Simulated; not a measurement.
Series: sandwiches with metal-metal bonds or inorganic rings. All species are isolated molecules in the gas phase. Each species was relaxed from one start; no search for lower structures was made at this level. Multiplicities of some members were assumed. In the def2 sets, heavy atoms carry core potentials. All members: neutral, multiplicity 1. Level: B3LYP-D3(BJ)/def2-SVPD // PBE-D3(BJ)/def2-SVP, beside PBE-D3(BJ)/def2-SVPD // PBE-D3(BJ)/def2-SVP at the same geometries. B3LYP has the VWN-RPA correlation part, as in Gaussian.  Orbital energies are measured against the vacuum level.

| species | HOMO, PBE (eV) | HOMO, B3LYP-D3(BJ) (eV) |
|---|---|---|
| Zn2Cp2 | -5.66 | -6.41 |
| Fe(P5)2 | -5.54 | -6.18 |
| Cd2Cp2 | -5.40 | -6.11 |
| Mg2Cp2 | -5.09 | -5.71 |
| diberyllocene Be2Cp2 | -4.37 | withheld |
| dilithium silole Li2[C4H4Si] | -4.33 | -5.15 |
| dilithium stannole Li2[C4H4Sn] | -4.12 | -4.66 |

**Question.** Fit y = a + b·x, y being the HOMO at the first level, to the 6 complete rows by least squares, with x = the PBE value in eV. Give a, b and the rms residual, and predict the withheld value.

**Answer.** Means of the 6 rows: x̄ = -5.0233, ȳ = -5.7033 eV. Σ(x − x̄)² = 2.1153 and Σ(x − x̄)(y − ȳ) = 2.1759, so b = 1.029 and a = ȳ − b·x̄ = -0.534 eV. The rms residual is 0.090 eV. At x = -4.37 the line gives -5.03 eV. The run for diberyllocene Be2Cp2 gave -5.21 eV, so the line is off by 0.18 eV, within twice the rms residual.

Codes: unnamed code.
